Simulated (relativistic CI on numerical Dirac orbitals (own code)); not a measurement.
Method of calculation: Dirac-Coulomb-Breit CI, separate exchange-only KLI orbitals for each configuration, QED by a radiative potential, unscaled Slater integrals (own radial code, finite nucleus).

The strongest absorption lines from the ground level of an ion, among the configurations computed and to levels below about 624 eV (vacuum wavelength in nm, gf): 2.7069 (0.17), 3.7550 (1.3), 4.6053 (0.11), 4.9877 (1.5), 5.5033 (4.6), 5.8244 (9.1), 7.1984 (0.45), 7.8895 (0.0012).

Q: Which ion is it?
A. Lr23+
B. Bh29+
C. Lr27+
D. Lr25+

A: D. Lr25+ has 78 electrons and the ground level 5s2 5p6 5d10 1S_0; the strongest line goes to 5s2 5p6 5d9 5f 1P°_1. The pattern of lines fixes the number of electrons, and along that sequence the line energies rise steadily with the charge (about as its square where n changes within one kind of shell, about linearly where n is kept but much faster in heavy ions where fine structure, which grows about as Z⁴, sets the gap, and irregularly where shells cross), which fixes Z. Configurations outside the model, such as inner-shell arrays, can give stronger lines. At this charge energies of transitions that change n are usually good to better than 1 %, and those within a shell (Δn = 0) to a few per cent.

LS names give the leading component of a level, which can be under half, so a name can repeat, a term be missing and a line seem to break the LS rules.

The run behind this needed 0.69 s (wall time) on one thread of Intel Xeon 6975P-C (Granite Rapids). The host was shared with other jobs.
